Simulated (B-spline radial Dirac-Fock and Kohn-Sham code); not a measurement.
## X-ray scattering factor of As⁵⁺

System: arsenic as As⁵⁺, 1s2 2s2 2p6 3s2 3p6 3d10, inside a Watson sphere of charge -5 and radius 2.2 Å (a model of the Madelung potential; inside it an electron's potential energy is raised by 32.7 eV).

Calculated with a radial finite-basis atomic code, using Dirac-Fock densities. f₀ is the Fourier transform of the spherical electron density, S the Waller-Hartree incoherent function, and s = sin θ/λ. The electron scattering factor follows from the Mott-Bethe formula f_e = 0.023934 Å⁻¹·(Z − f₀)/s².

```csv
s (Å⁻¹),f₀,S,f_e (Å)
0,28.000,0.000,–
0.05,27.833,0.162,49.468
0.1,27.342,0.630,13.542
0.15,26.556,1.359,6.855
0.2,25.519,2.285,4.476
0.25,24.286,3.339,3.337
0.3,22.916,4.459,2.682
0.35,21.466,5.598,2.254
0.4,19.988,6.722,1.946
0.45,18.527,7.811,1.711
0.5,17.119,8.855,1.520
0.6,14.557,10.791,1.226
0.7,12.412,12.524,1.006
0.8,10.701,14.062,0.834
0.9,9.378,15.413,0.698
1,8.377,16.591,0.589
1.1,7.623,17.611,0.502
1.2,7.050,18.494,0.431
1.4,6.235,19.932,0.327
1.6,5.637,21.059,0.256
1.8,5.113,21.979,0.206
2,4.612,22.751,0.170
2.5,3.464,24.210,0.113
3,2.577,25.164,0.081
3.5,1.985,25.786,0.061
4,1.620,26.210,0.047
5,1.251,26.767,0.030
6,1.061,27.143,0.021
```

f₀ starts at the number of electrons, 28, and has fallen to half at s ≈ 0.63 Å⁻¹. The sum of ⟨r²⟩ over the electrons is 9.116 bohr². For an ion f_e diverges as s goes to zero, because of the net charge.
